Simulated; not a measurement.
Harmonic frequencies (cm⁻¹) at PBE0-D4/def2-TZVP from the program: 32, 70, 106, 197, 364, 413, 434, 606, 634, 725, 744, 954, 956, 992, 1002, 1540, 2165, 2203, 2208, 3568, 3685.

Each molecule was computed in one conformer, which needn't be the lowest.

Q: Which molecule is it?
A. `[OH][SnH]1[NH][SiH2]1`
B. `[SiH3][O][Sn][Cl]`
C. `[NH2][Sn][O][SiH3]`
D. `C[CH2][Sn][F]`

A: C.

Wall times of runs on species here: PBE0-D4/def2-TZVP vibrational analysis (4 runs), 87 s to 2.8 min each. They ran on 2 to 4 threads of various AMD EPYC and Arm Neoverse processors (where recorded). Some shared hosts; development build.
